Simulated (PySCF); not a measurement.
C₈H₁₁N.
SMILES: `CNCc1ccccc1`

Torsions of this conformer, `[CH3:1][NH:2][CH2:3][c:4]1[cH:5][cH:6][cH:7][cH:8][cH:9]1`: C1–N2–C3–C4 -177°, N2–C3–C4–C5 33°.

The closed-shell ground state was solved at several levels (PySCF, density fitting, gas phase, non-relativistic). The structure is a single PBE0-D3(BJ)/def2-SVP conformer in the gas phase; no vibrational or solvent corrections.

```json
{"level": "B3LYP/def2-SVPD", "basis functions": "268", "total energy (Eh)": "-365.9771", "HOMO (eV)": "-6.27", "LUMO (eV)": "-0.39", "gap (eV)": "5.88", "dipole (D)": "0.95"}
{"level": "PBE0/pcSseg-1", "basis functions": "208", "total energy (Eh)": "-365.7299", "HOMO (eV)": "-6.44", "LUMO (eV)": "-0.12", "gap (eV)": "6.32", "dipole (D)": "1.08"}
```

**Question.** What might KT2/pcSseg-1 (208 basis functions) give for the same quantities?

**Answer.** Total energy -372.6281 Eh, HOMO -5.19 eV, LUMO -1.02 eV, gap 4.17 eV, dipole 1.00 D.

**Question.** Over all these levels, which gives the widest orbital gap and which the narrowest?

**Answer.** PBE0/pcSseg-1 (global hybrid, 25 % exact exchange) has the widest, 6.32 eV, and KT2/pcSseg-1 (GGA) the narrowest, 4.17 eV. The two share the basis. From the narrowest to the widest the HOMO moves by -1.25 eV and the LUMO by +0.90 eV.

**Question.** How far do the dipole and the HOMO energy spread over the levels?

**Answer.** The dipole runs from 0.95 to 1.08 D (mean 1.01 D) and the HOMO from -6.44 to -5.19 eV.

Wall times with 20 atoms in the input: PBE0/pcSseg-1 NMR shielding, 36 s; KT2/pcSseg-1 NMR shielding, 53 s; TDDFT B3LYP/def2-SVPD, 5.6 min. They ran on one thread (processor not recorded). The times give a sense of scale, and aren't a controlled comparison.
